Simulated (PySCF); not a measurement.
RuCp(CO)2(PH2), C7H7O2PRu (singlet state).
Bonds: Ru1–C2, Ru1–C3, Ru1–C4, Ru1–C5, Ru1–C6, Ru1–C12, Ru1–C14, Ru1–P16, C2–C3, C2–C6, C3–C4, C4–C5, C5–C6, C12–O13, C14–O15. Hydrogens: H7 on C2; H8 on C3; H9 on C4; H10 on C5; H11 on C6; H17, H18 on P16.

Computed by this run: PBE0-D3(BJ)/def2-SVP geometry optimisation, gas phase, def2 core potentials past Kr in PySCF; density fitting, grid level 1; the optimiser is geomeTRIC in internal coordinates, started from a GFN2-xTB structure with every atom displaced at random (about 0.03 Å).

Geometry at step 1:
```
atom  x, y, z in Å
Ru1     0.1075    0.1761   -0.4520
C2      0.7188   -0.8779    1.3892
C3     -0.7262   -0.8570    1.3637
C4     -1.1946    0.4827    1.3949
C5     -0.0383    1.2977    1.5151
C6      1.1350    0.4951    1.5253
H7      1.3819   -1.7333    1.5016
H8     -1.2891   -1.7887    1.3828
H9     -2.2356    0.7726    1.5013
H10    -0.0480    2.3653    1.7208
H11     2.1625    0.8132    1.7045
C12     1.5637    0.0212   -1.6138
O13     2.4397   -0.0627   -2.3369
C14    -0.6341    1.4940   -1.5459
O15    -1.0485    2.3031   -2.2304
P16    -1.1689   -1.4060   -1.7502
H17    -0.9453   -0.9889   -3.1048
H18    -0.2371   -2.4895   -1.8874
```

Task: What forces act on the atoms?

Result: 
| atom | Fx (eV/Å) | Fy (eV/Å) | Fz (eV/Å) |
| --- | --- | --- | --- |
| Ru1 | -0.363 | 1.031 | -0.240 |
| C2 | -0.567 | 0.606 | 0.647 |
| C3 | 0.910 | -0.923 | 0.168 |
| C4 | 0.263 | -1.102 | 0.298 |
| C5 | 0.800 | 0.656 | 0.321 |
| C6 | -0.328 | -0.413 | 0.086 |
| H7 | -0.172 | -0.144 | -0.184 |
| H8 | -0.378 | 0.161 | -0.268 |
| H9 | -0.053 | 0.164 | -0.283 |
| H10 | 0.005 | 0.177 | -0.323 |
| H11 | -0.087 | 0.189 | -0.200 |
| C12 | -1.134 | -0.172 | 0.716 |
| O13 | 0.773 | -0.034 | -0.536 |
| C14 | 0.748 | -0.902 | 0.277 |
| O15 | -0.516 | 0.774 | -0.460 |
| P16 | 0.062 | -0.146 | -0.111 |
| H17 | 0.017 | 0.033 | 0.066 |
| H18 | 0.020 | 0.044 | 0.025 |

The largest, 1.35 eV/Å, acts on C12; the rms over all components is 0.488 eV/Å. The forces sum to zero within rounding, as they must for an isolated molecule in no field.

Task: Give the force on C12 in Eh/bohr and in nN.

Result: 1.352 eV/Å ÷ 51.422 = 0.02629 Eh/bohr, and 1.352 eV/Å × 1.602 = 2.17 nN.

Task: How far is this geometry from the end of the optimisation?

Result: 0.225 eV above it, and 0.137 Å rms away after alignment. The bonds farthest from their final lengths, with half the difference of the two atoms' forces along the bond (positive lengthens):

| bond | now (Å) | final (Å) | force along bond (eV/Å) |
| --- | --- | --- | --- |
| Ru1–C2 | 2.208 | 2.256 | +0.44 |
| Ru1–C3 | 2.249 | 2.276 | +0.38 |
| C2–C3 | 1.445 | 1.422 | -0.75 |
| Ru1–C5 | 2.269 | 2.248 | +0.11 |
| Ru1–C4 | 2.280 | 2.262 | -0.10 |
| Ru1–C12 | 1.869 | 1.851 | -0.55 |

The angle farthest from its final value is Ru1–C4–H9, 131.5° against 123.6°.

Of the 6 listed bonds off by 0.010 Å or more, this force points towards the final length in 5.

What follows is the cost of the whole optimisation. The run took 15 min on an Arm Neoverse V2 with one thread, no GPU, shared host with 192 logical CPUs at a one-minute load of 78, and the process peaked at 1.1 GiB of memory.
